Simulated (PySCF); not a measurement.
# Ionisation energy of Es by level of theory

Es [Rn] 5f11 7s2 (high-spin determinant) → Es⁺ [Rn] 5f11 7s1 (high-spin determinant), as a difference of total energies. Computed with PySCF 2.14 in cc-pVDZ-X2C, with the spin-free X2C one-electron Hamiltonian (Gaussian nucleus). Correlated levels: valence: [Xe] 4f14 5d10 frozen. The calculations carry no spin-orbit coupling.

```csv
method,ionisation energy (eV)
UHF,5.162
MP2 (valence),6.242
SCS-MP2 (valence),6.231
CCSD (valence),6.078
CCSD(T) (valence),6.181
```

Q: How much does correlation contribute at CCSD(T) (valence)?

A: 6.181 − (5.162) = 1.019 eV, measured against UHF.

Errors of the correlated levels include the incompleteness of this basis and the frozen core.

One determinant can mix LS terms or lose the atom's symmetry, so its energy needn't be that of a pure term.

For comparison: 6.368 eV (measured; NIST Atomic Spectra Database, ionization energies).
